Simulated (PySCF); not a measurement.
Au(pzH)(CN), C₄H₄AuN₃ (singlet state).
Geometry (PBE0-D3(BJ)/def2-SVP, Å), atoms numbered from 1 in this order:
```xyz
12
C4H4AuN3 angstrom
Au     0.0402   -0.0630   -2.1728
N      0.0557   -0.0827   -0.0949
C      0.5994   -0.9430    0.7640
C      0.3454   -0.5352    2.0826
C     -0.3913    0.6295    1.9576
N     -0.5371    0.8586    0.6406
H      1.1463   -1.8080    0.3947
H      0.6535   -1.0259    3.0013
H     -0.8132    1.3024    2.7008
H     -1.0224    1.6198    0.1809
C      0.0205   -0.0290   -4.1203
N      0.0183   -0.0062   -5.2836
```

Theory: PySCF, PBE0-D3(BJ)/def2-SVP geometry optimisation, gas phase, def2 core potentials past Kr.

**Question.** Which atoms are bound to Au1, and at what distances?

**Answer.** 2 atoms: C11 1.948 Å, N2 2.078 Å. The nearest atom not counted as bound is N6, at 3.02 Å.

**Question.** What is the shape at Au1?

**Answer.** Linear: angle 179.5°.

**Question.** What are the other bond lengths?

**Answer.** N2–C3 1.332 Å; N2–N6 1.334 Å; C3–C4 1.403 Å; C3–H7 1.088 Å; C4–C5 1.384 Å; C4–H8 1.086 Å; C5–N6 1.345 Å; C5–H9 1.088 Å; N6–H10 1.013 Å; C11–N12 1.164 Å.

**Question.** Give some angles away from the centre.

**Answer.** Au1–N2–C3 130.8°, Au1–N2–N6 122.8°, C3–N2–N6 106.4°, N2–C3–C4 110.1°, C3–C4–C5 104.8°, C4–C5–N6 106.8°, N2–N6–C5 111.8°, Au1–C11–N12 179.5°.

**Question.** What are the rotational constants (commonest isotopes, rigid rotor)?

**Answer.** A = 9471, B = 586.8, C = 552.6 MHz: a near-prolate asymmetric top.

Point group: Cs (every atom within 0.08 Å of its image). Charge 0, singlet. No PBE0-D3(BJ)/def2-SVP frequencies stand behind this structure, so it isn't proved a minimum.

Run time: the PBE0-D3(BJ)/def2-SVP geometry optimisation behind this (12 atoms in its input) took 1.8 min (wall time) on one thread of Arm Neoverse V1, with a peak memory of 0.6 GiB. The host was shared with other jobs.
